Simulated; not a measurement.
Kinetic energies: the exact non-interacting value of the Kohn-Sham orbitals and orbital-free approximations, as 100 (|E| - |E exact|)/|E exact|, negative where the magnitude is too small. Species: Mc [Rn] 5f14 6d10 7s2 7p3; Rf4+ [Rn] 5f14. All-electron calculation, non-relativistic Kohn-Sham, r2SCAN, spin-polarised, spherical densities, point nucleus; meta-GGA in the generalised Kohn-Sham scheme. Program: a radial shooting solver on a logarithmic mesh with Libxc functionals. Every spin shell is full or empty, so the densities are truly spherical. Functionals are evaluated on that one density, not self-consistently.

functional            Mc     Rf4+
exact (hartree)  43583.2  34333.5
Thomas-Fermi       -4.10    -4.22
TF + vW           +27.23   +28.19
TF + vW/9          -0.62    -0.62
TF + vW/5          +2.17    +2.26
APBEK              +0.05    +0.06
Thakkar            -0.87    -0.83
LKT               +13.90   +14.44
PG1               +10.80   +11.23
Ernzerhof          -0.45    -0.44

Time and hardware: of two timed runs behind this, the shorter needed 0.46 s of wall time and the longer 0.5 s, on one thread (processor not recorded).
